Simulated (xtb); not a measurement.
Intended: C3H9GeO3, doublet, geometry from GFN2-xTB, atoms displaced at random by about 0.06 Å a coordinate, GFN2-xTB run with xtb.

xtb was given this input:
```
$ xtb mol.xyz --gfn 2 --chrg 0 --uhf 1 --opt --alpb waater --json

# file mol.xyz
16

C     -0.63593827     2.72878507    -0.43932608
O      0.35761867     1.73761200    -0.01910797
Ge    -0.10298240    -0.04724954     0.53296111
O      1.22304800    -0.88943464    -0.07204146
C      2.59255183    -0.69898994    -0.02692241
O     -1.56553146    -0.54436593    -0.49971690
C     -1.74616661    -1.92898377    -0.78203761
H     -1.55090754     2.27171018    -0.99138785
H     -0.87557132     3.26728567     0.35132190
H     -0.04230722     3.31559371    -1.06968440
H      2.81993208     0.36647034    -0.27956502
H      3.19380877    -0.94250994     0.77999096
H      3.22445837    -1.34209168    -0.77161380
H     -2.47367909    -2.41674127    -0.15832561
H     -2.34564474    -1.83739280    -1.73641409
H     -0.91357349    -2.59017935    -0.99261600
```

Output, abridged:

```
   ID    Z sym.   atoms
    1    6 C      1, 5, 7
    2    8 O      2, 4, 6
    3   32 Ge     3
    4    1 H      8-16

           -------------------------------------------------
          |                Calculation Setup                |
           -------------------------------------------------

########################################################################
[ERROR] Program stopped due to fatal error
-2- Could not setup defaults
-1- solv_model_loadInternalParam: solvent: 'waater' is not parametrized
########################################################################
```

**Question.** Why isn't this the intended calculation, and what should change?

**Answer.** The solvent name is misspelt. The program stops before any SCF cycle: `-1- solv_model_loadInternalParam: solvent: 'waater' is not parametrized`. Mend: a solvent from the ALPB list, or none as in the mended run.
```diff
-$ xtb mol.xyz --gfn 2 --chrg 0 --uhf 1 --opt --alpb waater --json
+$ xtb mol.xyz --gfn 2 --chrg 0 --uhf 1 --opt --json
```
The mended run converges to -25.15867 Eh.
